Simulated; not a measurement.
Reaction (silylene loss): `FCB(Cl)O[SiH3]` → `OB(Cl)CF` + `[SiH2]`

Isolated molecules relaxed with PBE0-D4/def2-TZVP; ΔE leaves out vibrations. CCSD(T)/CBS adds triple-zeta CCSD(T) − MP2 to the extrapolated MP2 energy (def2 sets, frozen cores). This one scheme is used for every species. Functionals use def2-TZVPP. Each species was taken in one conformer, which may not be the lowest.

Q: Is it downhill or uphill in electronic energy at CCSD(T)/CBS, and by how much? (Best estimate.)

A: The calculation gave: Uphill: ΔE = +80.3 kcal/mol.

Q: What do these levels give: r2SCAN-D4, PBE0-D4, PBE, PBE0, MP2/def2-TZVPP, CCSD/CBS(def2)? (Best estimate.)

A: the program gave: r2SCAN-D4 84.0, PBE0-D4 80.4, PBE 75.4, PBE0 78.7, MP2/def2-TZVPP 83.6, CCSD/CBS(def2) 79.7 kcal/mol.

Largest T1 diagnostic among the species: 0.014.

The D4 term adds +3.1 kcal/mol with B3LYP and +1.7 kcal/mol with PBE0; it sums over pairs of atoms, weighted by their polarisabilities, and B3LYP, whose exchange is more repulsive, gets the larger term. From PBE to PBE0 (25 % exact exchange), in def2-TZVPP and without D4, ΔE moves by +3.3 kcal/mol.

B3LYP here is the variant with VWN-RPA as its local correlation; programs differ in this.

Wall-clock times of runs on species here (3 to 11 atoms): PBE0-D4/def2-TZVPP single point (3 runs), 0.25 to 3.2 s each; CCSD(T)/def2-TZVPP single point (3 runs), 0.35 s to 3.9 min each. They ran on 2 to 4 threads of Arm Neoverse V2 (where recorded). Some hosts were shared with other jobs. The program was a development build.
